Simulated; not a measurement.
Cartesian coordinates in Å:
```
O 1.554 1.104 0.192
C 0.179 1.092 0.442
O -0.553 1.491 -0.689
C -0.341 -0.277 0.838
Si -0.345 -1.519 -0.582
H 1.741 0.427 -0.470
H 0.047 1.812 1.259
H -0.214 2.347 -0.970
H 0.268 -0.660 1.660
H -1.366 -0.184 1.210
H -0.406 -2.896 -0.022
H 0.924 -1.411 -1.362
H -1.487 -1.326 -1.507
```

Total charge 0; spin multiplicity 1.

**Question.** List the ωB97M-V/def2-TZVPP orbital energies in eV. (Best estimate.)

**Answer.** Computed: Occupied: -1806.82, -526.37, -526.30, -284.37, -281.31, -147.91, -102.03, -102.02, -102.01, -32.77, -30.83, -23.81, -20.48, -18.37, -17.40, -16.09, -15.29, -14.75, -13.79, -12.23, -12.03, -11.78, -11.56, -11.23, -10.68. Lowest empty: 2.17, 2.64, 2.87, 3.14, 3.45, 3.83, 4.24, 4.35.

Wall time of a run on this molecule: wB97M-V/def2-TZVPP single point, 17 s. It ran on 4 threads of Arm Neoverse V1. Shared host; development build.
